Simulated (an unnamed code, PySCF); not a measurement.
Reaction (SMILES): C[SiH](Cl)N[SiH3] + 4 [H][H] (H2) -> C (CH4) + Cl (HCl) + N (NH3) + 2 [SiH4] (SiH4)
Geometries: B3LYP-D3(BJ)/def2-TZVP minima from the unnamed code, one conformer each, not searched for the lowest. Frequencies are from the unnamed code or PySCF.
Geometry of the first species:
SMILES: C[SiH](Cl)N[SiH3]
```xyz
13

Si     0.6194     0.4621    -0.5705
C      1.5142    -1.1142    -0.9724
Cl     1.2633     1.0615     1.3231
N     -1.0862     0.2670    -0.6236
Si    -2.0752    -0.9955     0.0393
H      0.9671     1.5715    -1.4799
H      1.2335    -1.4690    -1.9662
H      2.5924    -0.9485    -0.9526
H      1.2811    -1.8954    -0.2481
H     -1.5857     1.1041    -0.8959
H     -2.8239    -0.5511     1.2391
H     -1.1775    -2.1096     0.4098
H     -3.0628    -1.4643    -0.9619
```
Charge 0, spin multiplicity 1.

Property: energy of full hydrogenation (enthalpy at 298 K, with B3LYP-D3(BJ) rigid-rotor harmonic-oscillator terms), in kJ/mol. Valence correlation only, unless marked. No spin-orbit coupling. No relativistic terms. CBS(X,Y): correlation extrapolated as X^-3; Hartree-Fock from the larger set.

```
level                            program  energy of full hydrogenation (kJ/mol)
------------------------  --------------  -------------------------------------
BLYP/def2-TZVPD                  unnamed                                  123.9
revPBE-D3(BJ)/def2-TZVPD  unnamed + dftd3                                  168.4
```

Question: What does CCSD(T)/CBS(cc-pV(T+d)Z,cc-pV(Q+d)Z) (unnamed code) give?

Answer: 176.3 kJ/mol
